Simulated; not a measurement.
Reactions of CH₅AlBFO, SMILES `[CH3][Al]([F])[BH]O`.

Computed with an electronic-structure code on PBE0-D4/def2-TZVP structures; ΔE is electronic, products minus reactants. CCSD(T)/CBS is the MP2 limit (def2-TZVPP, def2-QZVPP) plus CCSD(T) − MP2 in def2-TZVPP, frozen cores. This one scheme is used for every species. Double bonds are as drawn, so ΔE can hold a change between cis and trans. Functionals use def2-TZVPP. For Ge outer-core shells are correlated without core-valence functions, which leaves a few kJ/mol of doubt a bond. Scalar relativity is left out up to krypton. One conformer a species, not always the lowest.

```json
{"reaction": "`[CH3][Al]([F])[BH]O` + `FC(F)([SiH3])Cl` → `[CH3][Al]([SiH3])[BH]O` + `FC(F)(F)Cl`", "r2SCAN-D4 (kJ/mol)": "196", "HF/CBS(def2) (kJ/mol)": "212", "ωB97M-V (kJ/mol)": "207", "PBE0-D4 (kJ/mol)": "184", "CCSD(T)/CBS(def2) (kJ/mol)": "214"}
{"reaction": "`[CH3][Al]([F])[BH]O` + `C#[C][GeH2][NH2]` → `O[BH][AlH][F]` + `CC#[C][GeH2][NH2]`", "r2SCAN-D4 (kJ/mol)": "20", "HF/CBS(def2) (kJ/mol)": "11", "ωB97M-V (kJ/mol)": "23", "PBE0-D4 (kJ/mol)": "16", "CCSD(T)/CBS(def2) (kJ/mol)": "24"}
{"reaction": "`[CH3][Al]([F])[BH]O` + `[SiH3][N]([SiH3])[GeH3]` → `OBN([SiH3])[SiH3]` + `[CH3][Al]([F])[GeH3]`", "r2SCAN-D4 (kJ/mol)": "-180", "HF/CBS(def2) (kJ/mol)": "-166", "ωB97M-V (kJ/mol)": "-173", "PBE0-D4 (kJ/mol)": "-175", "CCSD(T)/CBS(def2) (kJ/mol)": "-168"}
{"reaction": "`[CH3][Al]([F])[BH]O` + `[SiH3]S` → `[CH3][Al]([F])[S][SiH3]` + `BO`", "r2SCAN-D4 (kJ/mol)": "-167", "HF/CBS(def2) (kJ/mol)": "-165", "ωB97M-V (kJ/mol)": "-164", "PBE0-D4 (kJ/mol)": "-159", "CCSD(T)/CBS(def2) (kJ/mol)": "-164"}
{"reaction": "`[CH3][Al]([F])[BH]O` + `O[B-]1(F)OC(C(F)(F)F)=CC(C(F)(F)F)=[O+]1` → `[CH3][Al-]1([F])[O]C(C(F)(F)F)=CC(C(F)(F)F)=[O+]1` + `OBB(O)F`", "r2SCAN-D4 (kJ/mol)": "-165", "HF/CBS(def2) (kJ/mol)": "-186", "ωB97M-V (kJ/mol)": "-163", "PBE0-D4 (kJ/mol)": "-156", "CCSD(T)/CBS(def2) (kJ/mol)": "-167"}
{"reaction": "`[CH3][Al]([F])[BH]O` + `CNC=N` → `C/N=C/NC` + `O[BH][AlH][F]`", "r2SCAN-D4 (kJ/mol)": "67", "HF/CBS(def2) (kJ/mol)": "54", "ωB97M-V (kJ/mol)": "65", "PBE0-D4 (kJ/mol)": "63", "CCSD(T)/CBS(def2) (kJ/mol)": "65"}
{"reaction": "`[CH3][Al]([F])[BH]O` + `OCS[SiH3]` → `OBS[SiH3]` + `[CH3][Al]([F])[CH2]O`", "r2SCAN-D4 (kJ/mol)": "-132", "HF/CBS(def2) (kJ/mol)": "-118", "ωB97M-V (kJ/mol)": "-128", "PBE0-D4 (kJ/mol)": "-124", "CCSD(T)/CBS(def2) (kJ/mol)": "-124"}
{"reaction": "`[CH3][Al]([F])[BH]O` + `CBCCO` → `CBCBO` + `[CH3][Al]([F])[CH2]O`", "r2SCAN-D4 (kJ/mol)": "-77", "HF/CBS(def2) (kJ/mol)": "-60", "ωB97M-V (kJ/mol)": "-74", "PBE0-D4 (kJ/mol)": "-68", "CCSD(T)/CBS(def2) (kJ/mol)": "-67"}
{"reaction": "`[CH3][Al]([F])[BH]O` + `C/N=C(\\C)O` → `C/N=C(\\C)BO` + `[CH3][Al]([OH])[F]`", "r2SCAN-D4 (kJ/mol)": "-193", "HF/CBS(def2) (kJ/mol)": "-196", "ωB97M-V (kJ/mol)": "-195", "PBE0-D4 (kJ/mol)": "-180", "CCSD(T)/CBS(def2) (kJ/mol)": "-203"}
{"reaction": "`[CH3][Al]([F])[BH]O` + `BCC(C)=O` → `C[C](=O)[Al]([CH3])[F]` + `BCBO`", "r2SCAN-D4 (kJ/mol)": "-48", "HF/CBS(def2) (kJ/mol)": "-34", "ωB97M-V (kJ/mol)": "-47", "PBE0-D4 (kJ/mol)": "-40", "CCSD(T)/CBS(def2) (kJ/mol)": "-44"}
```

Largest T1 diagnostic: 0.015, for `O[B-]1(F)OC(C(F)(F)F)=CC(C(F)(F)F)=[O+]1`.

Wall times of runs on species here (5 to 20 atoms): PBE0-D4/def2-TZVPP single point (29 runs), 0.65 to 5.5 s each on 2 to 11 threads, plus one NVIDIA H100 GPU for 2 of the runs; B97M-V/def2-TZVPP single point (22 runs), 2.5 to 14 s each on 2 to 11 threads, plus one NVIDIA H100 GPU for 2 of the runs; wB97M-V/def2-TZVPP single point (29 runs), 2.7 to 17 s each on 2 to 11 threads, plus one NVIDIA H100 GPU for 2 of the runs; PBE0-D4/def2-TZVP relaxation (29 runs), 3.9 s to 3.3 min each on 2 to 11 threads, plus one NVIDIA H100 GPU for 2 of the runs; CCSD(T)/def2-QZVPP single point, 37 s on 2 threads; PBE0-D4/def2-TZVP vibrational analysis (20 runs), 13 s to 4.4 min each on 2 to 4 threads. They ran on various AMD EPYC, Arm Neoverse and Intel Xeon processors (where recorded). Some hosts were shared, and the program was a development build.
